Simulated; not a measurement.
Am2+, 93 electrons, occupied as [Xe] 4f14 5d10 5f7 6s1 6p6 7s1 (not the ground configuration). All-electron calculation, scalar-relativistic Kohn-Sham, XLYP, spin-polarised, spherical densities, finite nucleus; open shells are filled with parallel spins first (spin-orbit coupling, left out, can overturn this in heavy ions); Fermi nuclear charge, rms radius 5.9048 fm. Program: a radial shooting solver on a logarithmic mesh with Libxc functionals.

Local quantities along the radius. ELF = 1/(1 + alpha^2) is the electron localisation function; alpha = (tau - tau_W)/tau_unif compares the Pauli kinetic energy density with that of the uniform gas (summed over spins); 4 pi r^2 rho is in e/bohr; -r V(r) is the screened charge that the Kohn-Sham potential of spin up presents (atomic units); s = |grad rho|/(2 (3 pi^2)^(1/3) rho^(4/3)) is the reduced gradient. tau is taken from the large components.

| r (bohr) | ELF | alpha | 4 pi r^2 rho | -r V(r) | s |
|---|---|---|---|---|---|
| 0.001162 | 1.000 | 0.02225 | 31.47 | 94.26 | 0.8782 |
| 0.001363 | 0.999 | 0.02444 | 38.16 | 94.11 | 0.8223 |
| 0.001587 | 0.999 | 0.02704 | 45.53 | 93.95 | 0.7777 |
| 0.001863 | 0.999 | 0.03050 | 54.38 | 93.76 | 0.7392 |
| 0.002168 | 0.999 | 0.03471 | 63.83 | 93.55 | 0.7101 |
| 0.002545 | 0.998 | 0.04050 | 74.74 | 93.29 | 0.6869 |
| 0.002962 | 0.998 | 0.04782 | 85.82 | 93.00 | 0.6718 |
| 0.003476 | 0.997 | 0.05830 | 97.84 | 92.65 | 0.6629 |
| 0.004079 | 0.995 | 0.07304 | 109.7 | 92.25 | 0.6611 |
| 0.004749 | 0.991 | 0.09305 | 120.0 | 91.81 | 0.6660 |
| 0.005573 | 0.985 | 0.1240 | 129.1 | 91.28 | 0.6778 |
| 0.006488 | 0.972 | 0.1685 | 135.3 | 90.70 | 0.6947 |
| 0.007614 | 0.945 | 0.2409 | 138.5 | 90.00 | 0.7167 |
| 0.008935 | 0.888 | 0.3556 | 137.9 | 89.21 | 0.7388 |
| 0.0104 | 0.785 | 0.5240 | 134.3 | 88.36 | 0.7516 |
| 0.01221 | 0.621 | 0.7813 | 128.5 | 87.34 | 0.7414 |
| 0.01421 | 0.461 | 1.082 | 123.4 | 86.24 | 0.6910 |
| 0.01668 | 0.355 | 1.347 | 121.3 | 84.94 | 0.5845 |
| 0.01957 | 0.341 | 1.390 | 125.5 | 83.48 | 0.4467 |
| 0.02278 | 0.411 | 1.197 | 136.5 | 81.94 | 0.3373 |
| 0.02673 | 0.546 | 0.9115 | 154.2 | 80.15 | 0.2843 |
| 0.03112 | 0.670 | 0.7022 | 172.3 | 78.25 | 0.2923 |
| 0.03652 | 0.739 | 0.5941 | 185.9 | 76.04 | 0.3407 |
| 0.04252 | 0.733 | 0.6030 | 187.9 | 73.72 | 0.4039 |
| 0.0499 | 0.639 | 0.7514 | 177.3 | 71.06 | 0.4622 |
| 0.05856 | 0.472 | 1.059 | 160.5 | 68.15 | 0.4669 |
| 0.06817 | 0.359 | 1.337 | 149.9 | 65.17 | 0.3807 |
| 0.08 | 0.387 | 1.258 | 153.5 | 61.83 | 0.2488 |
| 0.09313 | 0.534 | 0.9335 | 168.8 | 58.49 | 0.2007 |
| 0.1093 | 0.675 | 0.6934 | 182.0 | 54.78 | 0.2521 |
| 0.1282 | 0.694 | 0.6635 | 175.3 | 50.88 | 0.3554 |
| 0.1493 | 0.566 | 0.8763 | 149.8 | 47.05 | 0.4429 |
| 0.1752 | 0.355 | 1.349 | 121.8 | 42.92 | 0.4117 |
| 0.204 | 0.329 | 1.428 | 113.9 | 38.96 | 0.2371 |
| 0.2394 | 0.523 | 0.9554 | 125.2 | 34.88 | 0.1540 |
| 0.2787 | 0.688 | 0.6741 | 133.5 | 31.05 | 0.2284 |
| 0.327 | 0.705 | 0.6461 | 119.8 | 27.18 | 0.3707 |
| 0.3837 | 0.563 | 0.8814 | 87.73 | 23.60 | 0.5155 |
| 0.4467 | 0.349 | 1.365 | 60.00 | 20.47 | 0.5399 |
| 0.5243 | 0.324 | 1.445 | 46.49 | 17.47 | 0.3651 |
| 0.6103 | 0.522 | 0.9570 | 43.85 | 14.93 | 0.2782 |
| 0.7162 | 0.652 | 0.7299 | 40.55 | 12.47 | 0.3537 |
| 0.8405 | 0.601 | 0.8152 | 32.62 | 10.28 | 0.4710 |
| 0.9785 | 0.483 | 1.035 | 24.04 | 8.520 | 0.5411 |
| 1.148 | 0.420 | 1.176 | 17.34 | 7.002 | 0.5412 |
| 1.337 | 0.457 | 1.090 | 13.21 | 5.843 | 0.5400 |
| 1.569 | 0.518 | 0.9648 | 9.775 | 4.869 | 0.6222 |
| 1.841 | 0.500 | 1.0000 | 6.573 | 4.117 | 0.7986 |
| 2.143 | 0.390 | 1.250 | 4.002 | 3.586 | 1.032 |
| 2.515 | 0.253 | 1.718 | 2.148 | 3.196 | 1.300 |
| 2.928 | 0.203 | 1.983 | 1.153 | 2.954 | 1.518 |
| 3.436 | 0.269 | 1.650 | 0.6056 | 2.781 | 1.782 |
| 4 | 0.435 | 1.140 | 0.3153 | 2.630 | 2.313 |
| 4.694 | 0.615 | 0.7919 | 0.1360 | 2.483 | 3.469 |
| 5.508 | 0.704 | 0.6479 | 0.04590 | 2.411 | 5.763 |
| 6.412 | 0.691 | 0.6688 | 0.01217 | 2.404 | 10.46 |
| 7.525 | 0.524 | 0.9522 | 0.002000 | 2.206 | 22.40 |
| 8.76 | 0.231 | 1.827 | 0.0002332 | 2.125 | 52.15 |

On this mesh the ELF has minima near r = 0.020, 0.068, 0.20, 0.52, 1.1, 2.9 bohr, which separate the shells, and maxima near 0.037 (0.74), 0.13 (0.69), 0.33 (0.71), 0.72 (0.65), 1.6 (0.52), 5.5 (0.70).

Time and hardware: the calculation behind this took 0.48 s of wall time on one thread (processor not recorded).
